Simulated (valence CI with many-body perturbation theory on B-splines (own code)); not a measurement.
# Db XXXIII: magnetic and hyperfine properties of the levels

Calculated by relativistic CI+MBPT: five valence electrons over a frozen Dirac-Fock core [Xe] 4f14, a basis of 7 s, 7 p, 8 d, 6 f, 4 g, 1 h functions for each j, with the one-electron correlation potential Σ1 (screened to all orders), the two-electron term Σ2, the three-electron term Σ3, Breit, model QED; selected single and double excitations, second order for the rest (own B-spline code, finite nucleus).

No measured spectrum was set against this ion. As an estimate, large intervals hold to a few tenths of a per cent, small ones and those within an open d or f shell to about a per cent. Only levels of the ground parity were solved; by the run's estimate the other parity begins above the list, which can be wrong where configurations are misplaced.

A/g_I is the dipole constant over the nuclear g factor μ/I (μ in nuclear magnetons, uniformly magnetised nucleus), B/Q the quadrupole constant per barn. Both hold the static response of the core; the bare values leave it out. Large factors of s and p1/2 electrons are usually good to 5 to 10 %; those of open d and f shells near neutrality can be off by tens of per cent, and small factors of p3/2, d and f electrons come from cancelling terms and can be off by a factor of two or in sign, in half-filled shells by more. B is blank for J = 1/2, where it vanishes, and for nearly pure S terms. Energies count from the lowest level.

Levels are named by their leading jj configuration (3d3/2^4 stands for four electrons in 3d with j = 3/2), which in mixed levels can hold well under half, so a name can repeat and another be missing. Letters in brackets count levels of one name in rising energy.

| Level | E (cm⁻¹) | g | A/g_I (MHz) | A/g_I bare | B/Q (MHz/b) | B/Q bare |
| --- | --- | --- | --- | --- | --- | --- |
| (5d3/2^4 5d5/2) J=5/2 | 0 | 1.261 | 6000 | 8890 | 19900 | 17600 |
| (5d3/2^3 5d5/2^2) J=5/2 [a] | 177020 | 1.338 | 1570 | 4710 | 6250 | 5350 |
| (5d3/2^3 5d5/2^2) J=7/2 [a] | 203800 | 1.175 | 8250 | 10100 | 25100 | 22900 |
| (5d3/2^3 5d5/2^2) J=3/2 [a] | 207290 | 1.141 | 11600 | 13800 | 18700 | 17000 |
| (5d3/2^3 5d5/2^2) J=11/2 | 210630 | 1.102 | 12300 | 13800 | -4210 | -4570 |
| (5d3/2^3 5d5/2^2) J=9/2 | 220450 | 1.137 | 10400 | 12200 | 23200 | 21000 |
| (5d3/2^3 5d5/2^2) J=5/2 [b] | 228060 | 1.128 | 11100 | 12800 | -1780 | -1470 |
| (5d3/2^3 5d5/2^2) J=1/2 | 236310 | 1.745 | -14300 | -7890 |  |  |
| (5d3/2^3 5d5/2^2) J=7/2 [b] | 237680 | 1.065 | 14100 | 15400 | -27800 | -25400 |
| (5d3/2^3 5d5/2^2) J=3/2 [b] | 277450 | 0.804 | 25200 | 24600 | -25800 | -23600 |
| (5d3/2^2 5d5/2^3) J=5/2 [a] | 378430 | 1.336 | 143 | 2890 | 983 | 905 |
| (5d3/2^2 5d5/2^3) J=7/2 [a] | 399070 | 1.215 | 6550 | 8740 | -529 | -486 |
| (5d3/2^2 5d5/2^3) J=11/2 | 403610 | 1.098 | 12000 | 13400 | 202 | 204 |
| (5d3/2^2 5d5/2^3) J=9/2 [a] | 406410 | 1.148 | 9700 | 11500 | -1830 | -1680 |
| (5d3/2^2 5d5/2^3) J=1/2 [a] | 413600 | 0.440 | 43600 | 41100 |  |  |
| (5d3/2^2 5d5/2^3) J=13/2 | 418180 | 1.074 | 13200 | 14500 | -40.6 | -10.5 |
| (5d3/2^2 5d5/2^3) J=3/2 [a] | 419560 | 1.167 | 9180 | 11200 | 9.74 | -63.6 |
| (5d3/2^2 5d5/2^3) J=5/2 [b] | 421130 | 1.020 | 15600 | 16600 | -2020 | -1760 |
| (5d3/2^2 5d5/2^3) J=9/2 [b] | 436280 | 1.110 | 11500 | 13100 | 559 | 524 |
| (5d3/2^2 5d5/2^3) J=7/2 [b] | 440100 | 0.989 | 17200 | 18000 | -697 | -594 |
| (5d3/2^2 5d5/2^3) J=5/2 [c] | 442610 | 1.056 | 13900 | 15100 | 1550 | 1330 |
| (5d3/2^2 5d5/2^3) J=3/2 [b] | 443390 | 0.869 | 22600 | 22600 | 1700 | 1630 |
| (5d3/2^2 5d5/2^3) J=1/2 [b] | 456850 | 1.751 | -17400 | -11600 |  |  |
| (5d3/2^2 5d5/2^3) J=7/2 [c] | 459810 | 1.035 | 15100 | 16200 | 395 | 330 |
| (5d3/2^2 5d5/2^3) J=9/2 [c] | 478640 | 1.106 | 11700 | 13200 | 4940 | 4650 |
| (5d3/2^2 5d5/2^3) J=3/2 [c] | 508010 | 1.186 | 8090 | 10100 | -4090 | -3780 |
| (5d3/2^2 5d5/2^3) J=5/2 [d] | 519060 | 1.184 | 8130 | 10200 | 3750 | 3540 |
| (5d3/2 5d5/2^4) J=5/2 [a] | 605930 | 1.256 | 3420 | 5550 | -7560 | -6610 |
| (5d3/2 5d5/2^4) J=7/2 [a] | 627530 | 1.188 | 7900 | 9920 | -27100 | -24700 |
| (5d3/2 5d5/2^4) J=3/2 [a] | 632570 | 1.020 | 14200 | 14700 | -19300 | -17600 |
| (5d3/2 5d5/2^4) J=11/2 | 634650 | 1.078 | 12800 | 14000 | 3960 | 4360 |
| (5d3/2 5d5/2^4) J=9/2 | 647050 | 1.121 | 10800 | 12300 | -26700 | -24300 |
| (5d3/2 5d5/2^4) J=5/2 [b] | 656610 | 1.114 | 11100 | 12600 | 3960 | 3560 |
| (5d3/2 5d5/2^4) J=7/2 [b] | 663440 | 1.024 | 15100 | 16000 | 30600 | 28100 |
| (5d3/2 5d5/2^4) J=1/2 | 675590 | 1.388 | -7330 | -5590 |  |  |
| (5d3/2 5d5/2^4) J=3/2 [b] | 713940 | 0.857 | 24200 | 24400 | 28900 | 26500 |
| (5d5/2^5) J=5/2 | 852070 | 1.164 | 8030 | 9650 | -25300 | -22700 |

Cost: the calculation behind this took 5.4 min (wall time) on one thread of Arm Neoverse V1. The host was shared with other jobs, which can slow a run.
